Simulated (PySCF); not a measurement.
Cu(CNMe)(vinyl), C₄H₆CuN (singlet state).
Geometry (PBE0-D3(BJ)/def2-SVP, Å), atoms numbered from 1 in this order:
```
atom  x, y, z in Å
Cu1   -0.046   -0.286   -0.873
C2    -0.051   -0.288    0.981
N3    -0.060   -0.277    2.147
C4    -0.072   -0.260    3.553
H5    -0.353   -1.252    3.936
H6    -0.800    0.482    3.913
H7     0.926    0.002    3.933
C8    -0.048   -0.277   -2.784
C9     0.222    0.778   -3.572
H10   -0.289   -1.198   -3.344
H11    0.480    1.767   -3.168
H12    0.206    0.726   -4.672
```

Theory: TDDFT wB97X-D/def2-SVPD, vertical, gas phase, core orbitals frozen in the response in PySCF.

Ground-to-excited transition dipoles (e·a0, same axes as the geometry; the sign carries no meaning), for the states with f of 0.002 or more among the lowest 12:

```csv
state,E (eV),μx,μy,μz
S1,3.981,-0.559,0.146,0.005
S2,4.017,-0.136,-0.521,-0.071
S4,4.790,0.050,0.202,-0.793
S8,5.140,0.201,-0.051,0.002
S9,5.155,0.043,0.168,0.036
S11,5.467,0.070,0.244,-1.113
S12,5.591,0.022,0.099,0.260
```

Problem. Work out the oscillator strengths.

Solution. f = (2/3) ΔE |μ|² with ΔE in hartree (27.2114 eV).

| state | \|μ\|² (au) | \|μ\| (D) | f |
| --- | --- | --- | --- |
| S1 | 0.334 | 1.47 | 0.033 |
| S2 | 0.295 | 1.38 | 0.029 |
| S4 | 0.673 | 2.08 | 0.079 |
| S8 | 0.043 | 0.53 | 0.005 |
| S9 | 0.031 | 0.45 | 0.004 |
| S11 | 1.304 | 2.90 | 0.175 |
| S12 | 0.078 | 0.71 | 0.011 |

Problem. Which bond between heavy atoms lies closest to the direction of the S11 transition dipole?

Solution. Cu1–C8, Cu1–C2, C2–N3 and N3–C4, at 13° from it; next C8–C9 at 41°.

Problem. What angle do the transition dipoles of S2 and S4 make?

Solution. |cos θ| = |μa·μb| / (|μa| |μb|) = 0.13, so θ ≈ 83° (taken between 0 and 90°, since the signs are arbitrary).

Problem. How is the summed strength of these states shared among x, y and z?

Solution. (2/3) Σ ΔE μα² gives 0.039 for x, 0.047 for y and 0.250 for z, 0.335 in all.

Problem. What peak molar absorption coefficient would the strongest computed level give as a lone Gaussian band 0.4 eV wide at half height?

Solution. ε(max) = 2.175×10⁸ f / FWHM, with the width in cm⁻¹. S11: 2.175×10⁸ × 0.1746 / 3226 ≈ 12000 L mol⁻¹ cm⁻¹.

Time and hardware: the TDDFT wB97X-D/def2-SVPD run behind this (12 atoms in its input) took 71 s (wall time) on one thread of Intel Xeon at 2.7 GHz, with a peak memory of 0.9 GiB. The host was shared with other jobs, which can slow a run.
